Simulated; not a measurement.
Consider the ligand exchange at the Si–F bond: `CO[Si](F)(Cl)Cl` + HCl → `CO[Si](Cl)(Cl)Cl` + H–F.

Gas-phase electronic energies from the program, PBE0-D4/def2-TZVP geometries. CBS: MP2 limit from def2 TZ/QZ plus the TZ coupled-cluster correction, frozen cores. This one scheme is used for every species. Each species was taken in one conformer, which may not be the lowest.

`CO[Si](F)(Cl)Cl`:

Cartesian coordinates in Å:
```
C 0.099 1.422 -0.148
O -0.701 0.253 -0.101
Si -0.184 -1.257 0.058
F 0.656 -1.705 -1.204
Cl -1.793 -2.455 0.216
Cl 1.037 -1.460 1.664
H -0.573 2.279 -0.162
H 0.714 1.435 -1.052
H 0.746 1.488 0.730
```

HCl:

Cartesian coordinates in Å:
```
Cl -0.476 -0.343 -0.253
H 0.476 0.343 0.253
```

`CO[Si](Cl)(Cl)Cl`:

```xyz
9

C     1.089    0.466   -0.811
O    -0.244    0.647   -0.366
Si   -1.032   -0.302    0.667
Cl   -1.161   -2.201   -0.047
Cl   -2.880    0.472    0.902
Cl   -0.077   -0.375    2.460
H     1.314    1.274   -1.506
H     1.201   -0.492   -1.326
H     1.789    0.510    0.028
```

H–F:

```xyz
2

F     0.231    0.381   -0.115
H    -0.231   -0.381    0.115
```

```
           species  MP2/def2-TZVPP energy (Eh)
 `CO[Si](F)(Cl)Cl`                 -1423.35354
               HCl                  -460.30264
`CO[Si](Cl)(Cl)Cl`                 -1783.30358
               H–F                  -100.33585
```

(1) Work out ΔE.

Largest T1 diagnostic among the species: 0.010.

## Answers

(1) ΔE = (-1783.30358) + (-100.33585) − (-1423.35354) − (-460.30264) = 0.01675 Eh = +10.5 kcal/mol. CCSD(T)/CBS gives +11.2 kcal/mol.

In def2-TZVPP, CCSD(T) changes the Hartree–Fock value by −3.8 kcal/mol (the triples alone add −0.8 kcal/mol) and MP2 changes it by −5.9 kcal/mol. The D4 term adds −2.0 kcal/mol with B3LYP and −1.1 kcal/mol with PBE0; it sums over pairs of atoms, weighted by their polarisabilities, and B3LYP, whose exchange is more repulsive, gets the larger term.

B3LYP here is the variant with VWN-RPA as its local correlation; programs differ in this.

Wall-clock times of runs on species here (2 to 9 atoms): PBE0-D4/def2-TZVPP single point (4 runs), 0.15 to 5.5 s each; PBE0-D4/def2-TZVP relaxation (4 runs), 0.65 to 37 s each; CCSD(T)/def2-TZVPP single point (4 runs), 0.25 s to 4.5 min each; PBE0-D4/def2-TZVP vibrational analysis (4 runs), 1.2 s to 3.6 min each. They ran on 2 to 4 threads of Arm Neoverse V1 (where recorded). Some hosts were shared, so the times are rough. The program was a development build.
